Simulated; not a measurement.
Reactions of `[OH][Ge]([GeH3])([GeH3])[GeH3]`.

Computed with an electronic-structure code on PBE0-D4/def2-TZVP structures; ΔE is electronic, products minus reactants. CCSD(T)/CBS adds triple-zeta CCSD(T) − MP2 to the extrapolated MP2 energy (def2 sets, frozen cores). This one scheme is used for every species. For Ge outer-core shells are correlated without core-valence functions, which leaves a few kJ/mol of doubt a bond. Scalar relativity is left out up to krypton. One conformer a species, not always the lowest.

Q: Order these by ΔE at CCSD(T)/CBS, lowest first. (Estimate.)
A. `[OH][Ge]([GeH3])([GeH3])[GeH3]` + `CNC` → `C[N](C)[GeH3]` + `[OH][GeH]([GeH3])[GeH3]`
B. `[OH][Ge]([GeH3])([GeH3])[GeH3]` + H₂S → `[SH][GeH3]` + `[OH][GeH]([GeH3])[GeH3]`
C. `[OH][Ge]([GeH3])([GeH3])[GeH3]` + `O=CO` → `O=C[O][GeH3]` + `[OH][GeH]([GeH3])[GeH3]`
D. `[OH][Ge]([GeH3])([GeH3])[GeH3]` + `C[SiH2]C#N` → `[OH][GeH]([GeH3])[GeH3]` + `C[SiH]([GeH3])C#N`

A: B (-1.0 kJ/mol), C (+7.6 kJ/mol), D (+23.9 kJ/mol), A (+41.1 kJ/mol).

Largest T1 diagnostic: 0.016, for `O=CO`.

Wall-clock times of runs on species here: PBE0-D4/def2-TZVP vibrational analysis (9 runs), 2.9 s to 5.5 min each. They ran on 2 to 4 threads of various AMD EPYC, Arm Neoverse and Intel Xeon processors (where recorded), plus one NVIDIA H100 GPU for one of the runs. Some shared hosts and GPUs; development build.
